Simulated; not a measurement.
Species: As2+. Configuration: [Ar] 3d9 4s2 4p1 5s1 (not the ground configuration). All-electron calculation, scalar-relativistic Kohn-Sham, RPBE, spin-polarised, spherical densities, point nucleus; open shells are filled with parallel spins first. Program: a radial shooting solver on a logarithmic mesh with Libxc functionals.

X-ray form factor f0, the Fourier transform of the density (f0(0) = 31):

sin(theta)/lambda (1/angstrom),f0 (electrons)
0.05,30.367
0.1,28.904
0.15,27.260
0.2,25.649
0.25,24.044
0.3,22.450
0.4,19.441
0.5,16.778
0.6,14.441
0.8,10.782
1,8.444
1.25,6.826
1.5,5.916
2,4.618

Cost: the calculation behind this needed 0.31 s on one thread (processor not recorded).
